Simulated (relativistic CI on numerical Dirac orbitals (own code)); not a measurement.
# Forbidden lines of Lr XVI

Calculated at this level of theory: Dirac-Coulomb-Breit CI, orbitals from a KLI potential per configuration, QED by a radiative potential, unscaled Slater integrals (own radial code, finite nucleus).

Configurations in the expansion (outside the closed core [Kr] 4d10 4f14 5p6 5d10): 5s²5f⁸6s², 5s²5f¹⁰, 5s²5f⁹6s, 5s²5f⁷6s²7s, 5s²5f⁹7s, 5s²5f⁶6s²7s², 5s²5f⁸7s², 5s5f¹⁰6s. The list is cut by size and lacks configurations that can hold low levels.

| λ vac (nm) | Lower | Upper | Type | A (s⁻¹) | E lower (eV) | E upper (eV) |
| --- | --- | --- | --- | --- | --- | --- |
| 189.74 | 5s²5f⁸6s² ⁷F6 [1] | 5s²5f⁸6s² ⁵I7 [22] | M1 | 1.93e+01 | 0.0000 | 6.5345 |
| 194.74 | 5s²5f⁸6s² ⁷F6 [1] | 5s²5f⁸6s² ³H6 [21] | M1 | 1.34e+02 | 0.0000 | 6.3665 |
| 202.38 | 5s²5f⁸6s² ⁷F6 [1] | 5s²5f⁸6s² ⁵G5 [20] | M1 | 3.16e+02 | 0.0000 | 6.1263 |
| 214.95 | 5s²5f⁸6s² ⁷F6 [1] | 5s²5f⁸6s² ⁵L6 [18] | M1 | 6.68e+01 | 0.0000 | 5.7681 |
| 236.94 | 5s²5f⁸6s² ⁷F5 [3] | 5s²5f⁸6s² ³H5 [25] | M1 | 2.88e+02 | 1.5458 | 6.7786 |
| 240.31 | 5s²5f⁸6s² ⁷F6 [1] | 5s²5f⁸6s² ⁵H5 [13] | M1 | 1.32e+02 | 0.0000 | 5.1593 |
| 240.99 | 5s²5f⁸6s² ⁷F4 [2] | 5s²5f⁸6s² ⁵G5 [20] | M1 | 8.73e+01 | 0.9815 | 6.1263 |
| 254.36 | 5s²5f⁸6s² ⁷F6 [1] | 5s²5f⁸6s² ⁵H7 [12] | M1 | 5.71e+01 | 0.0000 | 4.8743 |
| 264.33 | 5s²5f⁸6s² ⁷F2 [4] | 5s²5f⁸6s² ⁵D3 [26] | M1 | 7.30e+01 | 2.1170 | 6.8075 |
| 275.16 | 5s²5f⁸6s² ⁷F4 [2] | 5s²5f⁸6s² ⁵G3 [16] | M1 | 8.12e+01 | 0.9815 | 5.4874 |
| 320.55 | 5s²5f⁸6s² ⁷F2 [4] | 5s²5f⁸6s² ⁵G2 [19] | M1 | 8.37e+01 | 2.1170 | 5.9849 |
| 327.39 | 5s²5f⁸6s² ⁷F3 [5] | 5s²5f⁸6s² ⁵G2 [19] | M1 | 8.24e+01 | 2.1979 | 5.9849 |
| 328.32 | 5s²5f⁸6s² ⁷F1 [6] | 5s²5f⁸6s² ³P0 [23] | M1 | 7.83e+02 | 2.7945 | 6.5709 |
| 329.30 | 5s²5f⁸6s² ⁷F4 [2] | 5s²5f⁸6s² ⁵D4 [11] | M1 | 1.68e+02 | 0.9815 | 4.7466 |
| 343.12 | 5s²5f⁸6s² ⁷F5 [3] | 5s²5f⁸6s² ⁵H5 [13] | M1 | 1.40e+02 | 1.5458 | 5.1593 |
| 357.81 | 5s²5f⁸6s² ⁷F6 [1] | 5s²5f⁸6s² ³H6 [8] | M1 | 3.33e+02 | 0.0000 | 3.4651 |
| 374.18 | 5s²5f⁸6s² ³H6 [8] | 5s²5f⁸6s² ³H5 [25] | M1 | 7.94e+01 | 3.4651 | 6.7786 |
| 376.91 | 5s²5f⁸6s² ⁷F3 [5] | 5s²5f⁸6s² ⁵G3 [16] | M1 | 9.34e+01 | 2.1979 | 5.4874 |
| 387.36 | 5s²5f⁸6s² ⁷F5 [3] | 5s²5f⁸6s² ⁵D4 [11] | M1 | 2.68e+02 | 1.5458 | 4.7466 |
| 394.64 | 5s²5f⁸6s² ⁷F3 [5] | 5s²5f⁸6s² ⁷F2 [14] | M1 | 4.81e+02 | 2.1979 | 5.3396 |
| 396.83 | 5s²5f⁸6s² ⁷F4 [2] | 5s²5f⁸6s² ⁷F4 [9] | M1 | 1.06e+02 | 0.9815 | 4.1059 |
| 427.33 | 5s²5f⁸6s² ³H6 [8] | 5s²5f⁸6s² ³H6 [21] | M1 | 1.64e+02 | 3.4651 | 6.3665 |
| 458.92 | 5s²5f⁸6s² ⁷F4 [9] | 5s²5f⁸6s² ⁵D3 [26] | M1 | 1.22e+02 | 4.1059 | 6.8075 |
| 484.31 | 5s²5f⁸6s² ⁷F5 [3] | 5s²5f⁸6s² ⁷F4 [9] | M1 | 2.38e+02 | 1.5458 | 4.1059 |
| 487.15 | 5s²5f⁸6s² ⁷F1 [6] | 5s²5f⁸6s² ⁷F2 [14] | M1 | 1.68e+02 | 2.7945 | 5.3396 |
| 538.38 | 5s²5f⁸6s² ³H6 [8] | 5s²5f⁸6s² ⁵L6 [18] | M1 | 2.11e+02 | 3.4651 | 5.7681 |
| 649.82 | 5s²5f⁸6s² ⁷F3 [5] | 5s²5f⁸6s² ⁷F4 [9] | M1 | 7.02e+01 | 2.1979 | 4.1059 |
| 731.84 | 5s²5f⁸6s² ³H6 [8] | 5s²5f⁸6s² ⁵H5 [13] | M1 | 4.75e+01 | 3.4651 | 5.1593 |
| 802.05 | 5s²5f⁸6s² ⁷F6 [1] | 5s²5f⁸6s² ⁷F5 [3] | M1 | 7.75e+01 | 0.0000 | 1.5458 |
| 1019.3 | 5s²5f⁸6s² ⁷F4 [2] | 5s²5f⁸6s² ⁷F3 [5] | M1 | 6.43e+01 | 0.9815 | 2.1979 |

Terms are leading LS components. Brackets give the number of a level in order of energy, since labels repeat. The list gives strong lines, with weight on those to low levels, among the lowest 200 of 2854 levels, so that lines to higher ones, which can be the strongest, are missing. Levels whose partners in the same complex of configurations lie outside the list can be far off, and so can their lines. Rates are taken at the computed energies, electric ones in the length gauge.

At this charge energies of transitions that change n are usually good to better than 1 %, and those within a shell (Δn = 0) to a few per cent. Terms inside the open d or f shell come out 10 to 20 % too wide with unscaled integrals. Levels and lines within the n = 5 or 6 shells can be off by up to 10 % or somewhat more, and those that change n by about 2 %, since core polarisation is missing.

LS names give the leading component of a level, which can be under half, so a name can repeat, a term be missing and a line seem to break the LS rules.

Timing: the calculation behind this needed 2 s of wall time on one thread (processor not recorded).
